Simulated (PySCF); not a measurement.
C3H9N, charge +1, doublet, geometry from GFN2-xTB (a state made from the parent by changing its charge; the spin is typed, not shown lowest). Base run: M062X/def2-SV(P) run with PySCF.

Input for PySCF:
```python
from pyscf import gto, scf, dft

mol = gto.Mole()
mol.atom = '''
    C    -0.586976    1.209356    0.590904
    C    -0.008740    0.088029   -0.263518
    C     1.438712   -0.293058    0.021830
    N    -0.855916   -1.003974   -0.396140
    H     0.044677    2.091622    0.547727
    H    -0.641650    0.874418    1.627980
    H    -1.592098    1.487150    0.279473
    H     0.061085    0.567211   -1.280054
    H     1.813157   -1.038464   -0.677162
    H     1.503866   -0.716871    1.025242
    H     2.083351    0.579576   -0.024996
    H    -0.491597   -1.924164   -0.600700
    H    -1.847355   -0.918624   -0.219828
'''
mol.basis = 'def2-sv(p)'
mol.charge = 1
mol.spin = 1
mol.verbose = 4
mol.build()

mf = dft.UKS(mol)
mf.xc = 'm062x'
mf.kernel()
mf.analyze()
```

Each row names what was changed in the base input (with any setting that the change needs).

```
change                                                           ΔE vs base (kcal/mol)  <S^2>  SCF cycles
---------------------------------------------------------------  ---------------------  -----  ----------
base                                                                             0.000  0.756          12
charge = 1; multiplicity = 6; reference = restricted open-shell                  509.0  8.750          17
charge = 1; multiplicity = 4                                                     239.0  3.758          18
charge = 2; multiplicity = 1                                                     394.5  0.000          12
charge = 3; multiplicity = 2; reference = restricted open-shell                  973.5  0.750          25
reference = restricted open-shell                                                 1.22  0.750          10
charge = 2; multiplicity = 3                                                     411.4  2.009          14
charge = 1; multiplicity = 6                                                     506.7  8.757          20
charge = 0; multiplicity = 1                                                    -191.4  0.000           9
charge = 3; multiplicity = 2                                                     969.7  0.831          26
```

Open shells are given as the SCF converged; they aren't shown to be the lowest states, and a large step between rows can be another state.

All states are at the same geometry, so the differences are vertical. Another spin state of an ion may lie lower. Anions depend strongly on diffuse functions, and one that lies above the neutral species isn't bound at this level. A row whose <S^2> is well above S(S+1) is a mixture of spin states.
